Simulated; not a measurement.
All-electron atom: Fm66+ in [Ar] 3d10 4s2 4p4. Calculated with a radial shooting solver on a logarithmic mesh with Libxc functionals: scalar-relativistic Kohn-Sham, LDA (Slater exchange, VWN5 correlation), spin-polarised, spherical densities, finite nucleus; open shells are filled with parallel spins first (spin-orbit coupling, left out, can overturn this in heavy ions); Fermi nuclear charge, rms radius 5.89 fm (estimated from 0.836 A^(1/3) + 0.57 fm).

Normalised radial functions P(r) = r R(r), r in bohr:

r	3d down	4p down
0.0005009	0.0000	0.0062
0.0006317	0.0001	0.0089
0.000803	0.0001	0.0129
0.001013	0.0002	0.0186
0.001287	0.0003	0.0270
0.001624	0.0006	0.0388
0.002064	0.0011	0.0562
0.002603	0.0020	0.0802
0.003309	0.0037	0.1152
0.004173	0.0067	0.1625
0.005305	0.0125	0.2297
0.00669	0.0226	0.3168
0.008505	0.0416	0.4336
0.01073	0.0740	0.5728
0.01363	0.1324	0.7374
0.0172	0.2276	0.8978
0.02186	0.3883	1.0254
0.02757	0.6291	1.0515
0.03505	0.9915	0.8978
0.0442	1.4582	0.5087
0.05618	2.0261	-0.1417
0.07085	2.5592	-0.8717
0.09007	2.9239	-1.4076
0.1136	2.9218	-1.3263
0.1444	2.4726	-0.4173
0.1821	1.7231	0.9609
0.2315	0.9150	2.0949
0.292	0.3621	2.2338
0.3712	0.0918	1.4848
0.4681	0.0147	0.6294
0.595	0.0011	0.1491
0.7504	0.0000	0.0194

3d down: eigenvalue -8549.4 eV, 0 radial nodes, <r> = 0.121 bohr, 90 % of the charge inside 0.187 bohr. 4p down: eigenvalue -4840.7 eV, 2 radial nodes at r = 0.0536, 0.156 bohr, <r> = 0.269 bohr, 90 % of the charge inside 0.384 bohr.

Time and hardware: the calculation behind this needed 0.16 s of wall time on one thread (processor not recorded).
